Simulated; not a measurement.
Question: Charge is removed step by step from the 1s level of S7+, starting from [He] 2s2 2p5. Method: non-relativistic Kohn-Sham, SCAN, spin-unpolarised, spherical densities, point nucleus; meta-GGA in the generalised Kohn-Sham scheme; computed with a radial shooting solver on a logarithmic mesh with Libxc functionals. At the starting occupation the eigenvalue is -2581.6 eV. Estimate the energy to remove one whole electron from this level, the eigenvalue at the end, and how far E(n) bends from a straight line.

Answer: Delta-SCF 2679.6 eV; final eigenvalue -2776.5 eV; the deviation from the straight line is -24.407 eV at 0.5 electron removed, the largest on the grid computed. Slater's transition state (half an electron removed) gives 2679.9 eV. Integrating minus the eigenvalue over the occupation (Janak's theorem) gives 2679.6 eV. The mean slope of the eigenvalue, de/dn, is 195 eV per electron.

Timing: 9 timed runs behind this took 0.05 to 0.06 s of wall time each (median 0.05 s), on one thread (processor not recorded).
